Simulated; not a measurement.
A geometry optimisation was started from the structure below. W(O)2Cl2 (intended: bonds W1–O2, W1–O3, W1–Cl4, W1–Cl5), positions of W1 and O3 exchanged.

```xyz
5

W      0.6371     0.2266     1.6293
O      1.3509    -0.5980    -0.9639
O      0.1430    -0.0304     0.0491
Cl    -0.6260     1.8365    -0.7563
Cl    -1.5050    -1.4346     0.0419
```
Charge 0, spin multiplicity 3.

Calculation: PBE0/def2-TZVP with def2 ECPs, unrestricted.

After 22 energy evaluations the energy has fallen by 1134.6 kJ/mol and it rearranges. Against the start: Newly counted as bonds: W1–O2 (2.81 → 1.89 Å), O2–O3 (1.68 → 1.46 Å). The end point (C2): minimum.

Final geometry:
```xyz
5

W     -0.1595     0.0759     0.0926
O      1.6270    -0.5049    -0.1049
O      0.8446    -0.6719    -1.3218
Cl    -0.5724     2.2786     0.2518
Cl    -1.7397    -1.1776     1.0824
```

Another start of this set ends 166.3 kJ/mol lower at this level (the intended structure, bonds W1–O2, W1–O3, W1–Cl4, W1–Cl5; C1). At the end point <S²> = 2.01. Spin–orbit coupling is left out, which matters for heavy atoms. The multiplicity was held at 3; other spin states were not compared, and one may lie lower. Bonds are judged by distance (1.2 times the sum of covalent radii, 1.32 for bridging hydrogen, 1.5 where pieces are held stiffly; atoms across a flat four-ring of two O, N, S or halogen bridges, and doubly bridged s-block atoms, are not joined).
